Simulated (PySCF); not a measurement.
## Electronic absorption of C4H7FSSi

C4H7FSSi.
Numbering: `[F:1][C@@H:2]1[CH2:3][CH:4]=[C:5]1[SiH2:6][SH:7]` (hydrogens: H8 on C2; H9, H10 on C3; H11 on C4; H12, H13 on Si6; H14 on S7)

Cartesian coordinates in Å at the GFN2-xTB level; atoms count from 1:
```
atom  x, y, z in Å
F1    -1.9030    1.1388    0.9892
C2    -1.4490    0.4175   -0.0862
C3    -1.6740   -1.1105   -0.0012
C4    -0.1795   -1.2070   -0.0931
C5     0.0349    0.1162   -0.1006
Si6    1.4992    1.2750   -0.1046
S7     3.2879    0.0833   -0.2349
H8    -1.8405    0.9083   -0.9815
H9    -2.0914   -1.4243    0.9541
H10   -2.2481   -1.5530   -0.8141
H11    0.4714   -2.0606   -0.1498
H12    1.5450    2.0493    1.1311
H13    1.5311    2.0876   -1.3121
H14    3.0152   -0.7210    0.7814
```

Theory: TDDFT B3LYP/def2-SVPD, vertical, gas phase, core orbitals frozen in the response (PySCF).

```json
{"state": "S1", "E (eV)": "5.18", "E (kJ/mol)": "500", "λ (nm)": "239.3", "f": "0.0008", "|μ| (D)": "0.20", "main configurations (H = HOMO, L = LUMO)": "H→L (98%)"}
{"state": "S2", "E (eV)": "5.74", "E (kJ/mol)": "553", "λ (nm)": "216.2", "f": "0.023", "|μ| (D)": "1.03", "main configurations (H = HOMO, L = LUMO)": "H→L+1 (98%)"}
{"state": "S3", "E (eV)": "6.15", "E (kJ/mol)": "594", "λ (nm)": "201.5", "f": "0.0031", "|μ| (D)": "0.37", "main configurations (H = HOMO, L = LUMO)": "H→L+2 (79%), H→L+3 (15%)"}
{"state": "S4", "E (eV)": "6.16", "E (kJ/mol)": "594", "λ (nm)": "201.3", "f": "0.019", "|μ| (D)": "0.90", "main configurations (H = HOMO, L = LUMO)": "H-2→L (78%), H-1→L (16%)"}
{"state": "S5", "E (eV)": "6.44", "E (kJ/mol)": "621", "λ (nm)": "192.6", "f": "0.071", "|μ| (D)": "1.70", "main configurations (H = HOMO, L = LUMO)": "H-1→L+1 (46%), H-1→L (38%), H-2→L (8%)"}
{"state": "S6", "E (eV)": "6.58", "E (kJ/mol)": "635", "λ (nm)": "188.4", "f": "0.105", "|μ| (D)": "2.06", "main configurations (H = HOMO, L = LUMO)": "H-1→L+1 (52%), H-1→L (28%), H-3→L (9%)"}
{"state": "S7", "E (eV)": "6.73", "E (kJ/mol)": "649", "λ (nm)": "184.3", "f": "0.0081", "|μ| (D)": "0.56", "main configurations (H = HOMO, L = LUMO)": "H→L+3 (57%), H→L+4 (22%), H→L+2 (14%)"}
{"state": "S8", "E (eV)": "6.90", "E (kJ/mol)": "665", "λ (nm)": "179.8", "f": "0.068", "|μ| (D)": "1.61", "main configurations (H = HOMO, L = LUMO)": "H-3→L (83%), H-1→L (10%)"}
```

Triplets, Tamm–Dancoff:

```
state  E (eV)  λ (nm)  main configurations (H = HOMO, L = LUMO)
   T1    4.14   299.7                               H-1→L (93%)
   T2    5.07   244.7                                 H→L (91%)
   T3    5.40   229.5                               H→L+1 (93%)
```

The lowest singlet comes at 239 nm (500 kJ/mol) in the ultraviolet; it is very weak; its leading configuration is HOMO→LUMO (98%). The strongest level in the table is S6 at 6.58 eV (188 nm, f = 0.105). S3/S4 lie within about 0.01 eV of each other. Löwdin shares by element: HOMO sulfur 73%, silicon 9%, hydrogen 6% or more; LUMO carbon 64% or more, silicon 9%, hydrogen 6% or more (atoms not listed hold the other 21%). Orbital energies (eV): HOMO-3 -9.14, HOMO-2 -8.45, HOMO-1 -7.77, HOMO -7.11, LUMO -1.05, LUMO+1 -0.36, LUMO+2 0.18. Of the 8 states listed, 5 reach f = 0.01 and none stays under 0.0005. The listed states span 1.72 eV, and the widest gap between neighbours is 0.56 eV (S1 to S2). Only the lowest 8 singlets were computed, as vertical energies without vibronic structure.

One conformer stands for the species.

Time and hardware: the TDDFT B3LYP/def2-SVPD run behind this (14 atoms in its input) needed 73 s on one thread of Arm Neoverse N1, with a peak memory of 0.78 GiB. The host was shared with other jobs.
